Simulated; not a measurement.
Basis sets compared for GaMe2(CCH) (C4H7Ga). The state is a singlet with charge 0. Geometry PBE0-D4/def2-SVP. The program on 4 threads of Intel Xeon Platinum 8259CL on a shared host; times are rough, and most runs start from earlier orbitals.

| atom | x (Å) | y (Å) | z (Å) |
| --- | --- | --- | --- |
| Ga1 | -0.011 | -0.059 | -0.014 |
| C2 | 0.709 | -1.395 | 1.230 |
| H3 | 1.486 | -1.996 | 0.730 |
| H4 | -0.080 | -2.095 | 1.549 |
| H5 | 1.151 | -0.929 | 2.121 |
| C6 | -1.012 | -0.507 | -1.642 |
| H7 | -1.966 | -0.990 | -1.376 |
| H8 | -0.452 | -1.226 | -2.260 |
| H9 | -1.231 | 0.385 | -2.246 |
| C10 | 0.285 | 1.806 | 0.388 |
| C11 | 0.477 | 2.984 | 0.646 |
| H12 | 0.645 | 4.023 | 0.873 |

The 6-31G sets use Cartesian d functions.

Binding counts from free atoms (Ga doublet, C triplet, H doublet) in the same basis, without a counterpoise term.

```tsv
level	functions	energy (Eh)	HOMO (eV)	LUMO (eV)	binding per atom (eV)	wall time
HF/STO-3G	45	-2054.5150	-7.00	4.71	–	0.35 s
HF/6-31G	79	-2078.3741	-10.02	1.79	2.90	0.7 s
PBE-D4/def2-SVP	123	-2080.5626	-6.16	-1.96	4.08	1.2 s
PBE0-D4/def2-SVP	123	-2080.6274	-7.39	-1.17	4.03	1.5 s
```

(1) Estimate the rows for HF/def2-TZVP, PBE-D4/def2-TZVP, PBE0-D4/def2-TZVP.

Answers

(1) 
| level | functions | energy (Eh) | HOMO (eV) | LUMO (eV) | binding per atom (eV) | wall time |
| --- | --- | --- | --- | --- | --- | --- |
| HF/def2-TZVP | 214 | -2078.8020 | -10.14 | 1.76 | 2.97 | 2.2 s |
| PBE-D4/def2-TZVP | 214 | -2080.9872 | -6.28 | -2.06 | 4.06 | 2.1 s |
| PBE0-D4/def2-TZVP | 214 | -2081.0464 | -7.46 | -1.23 | 4.00 | 3 s |
